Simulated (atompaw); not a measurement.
# Building the PAW (atompaw) potential for iodine (LDA (PW92), non-relativistic).

| Property | Result |
| --- | --- |
| Element | iodine |
| Generator | atompaw 4.2.0.5 |
| Type | PAW |
| Functional | LDA (PW92) |
| Relativity | non-relativistic |
| Frozen core | [Kr] 4d10 |
| Valence charge | 7 |
| Reference configuration | 5s2 5p3.5 (charge +1.5) |
| Partial waves | 5s (bound): rc 1.70 bohr; 5s channel at 1.05 Ry: rc 1.75 bohr; 5p (bound): rc 1.75 bohr; 5p channel at -1 Ry: rc 1.75 bohr |
| Local potential | troulliermartins scheme with l = 2 at -0.5 Ry, radius 1.55 bohr |
| Core correction | smooth core density matched at 1.10 bohr |
| Augmentation charge | sinc compensation charge, radius 1.45 bohr; PAW radius 1.75 bohr; waves and projectors: custom rrkj gramschmidtortho |

(1) Does the generator finish with these settings?

## Answers

(1) No. atompaw 4.2.0.5 stopped with "atompaw: The overlap operator has at least one negative eigenvalue!": the overlap operator built from these waves and projectors is not positive definite.

Run time: the atompaw run behind this lasted 0.26 s of wall time on one thread (processor not recorded).
